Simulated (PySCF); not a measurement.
Structure from 2D NMR

Compound of formula C₆H₁₂O₃. Correlations simulated from computed shifts and the bond graph:

HSQC (one-bond C–H):
```csv
δH,δC
3.98,61.8
3.49,67.9
3.43,65.8
1.92,20.8
1.06,14.7
```

COSY cross peaks (H two or three bonds apart, from the bond graph; peaks can be absent where the dihedral angle is near 90°):
```csv
δH,δH
3.98,3.43
3.49,1.06
```

HMBC (two and three bonds, from the bond graph):
```csv
δH,δC
3.98,"170.1, 65.8"
3.49,"65.8, 14.7"
3.43,"67.9, 61.8"
1.92,170.1
1.06,67.9
```

Carbons without hydrogens: δ 170.1.

How the numbers were obtained: shieldings: GIAO PBE/pcSseg-1, structure optimised with PBE0-D3(BJ)/def2-SVP, in PySCF 2.14 (no relativistic terms, rapidly exchanging positions averaged, gas phase, single conformer).

References, each an isolated molecule treated in the same way: 1H (σ = 31.20 ppm) and 13C (σ = 180.03 ppm) against TMS.

Exchangeable hydrogens are left out of these lists.

Question: Assemble the structure.

Answer: `O(CC)CCOC(C)=O`.

Mapped SMILES: `[CH3:1][CH2:2][O:3][CH2:4][CH2:5][O:6][C:7]([CH3:8])=[O:9]`; H(Xn) means a hydrogen on atom n.

δC 170.1 is C7, an ester carbonyl carbon. δC 67.9 is C2, an sp3 CH2 bonded to O (δH 3.49). δC 65.8 is C4, an sp3 CH2 bonded to O (δH 3.43). δC 61.8 is C5, an sp3 CH2 bonded to O (δH 3.98). δC 20.8 is C8, a methyl carbon α to a carbonyl (δH 1.92). δC 14.7 is C1, a methyl carbon (δH 1.06). HMBC from δH 3.98 reaches the proton-free carbon C7. HMBC from δH 1.92 reaches the proton-free carbon C7. COSY links 3.98–3.43, 3.49–1.06.

The data come from this structure; uniqueness wasn't tested.

Shifts are as computed. Against solution values, carbons near 30 ppm lie about +2 ppm off and those near 130 ppm about +2 ppm. Of 1211 compounds with measured shifts, 218 miss one by over three times the rms of a fit or turn the order of signals round; such compounds aren't used in these exercises.

Run time: the PBE/pcSseg-1 NMR shielding run behind this (21 atoms in its input) took 53 s of wall time on one thread (processor not recorded).
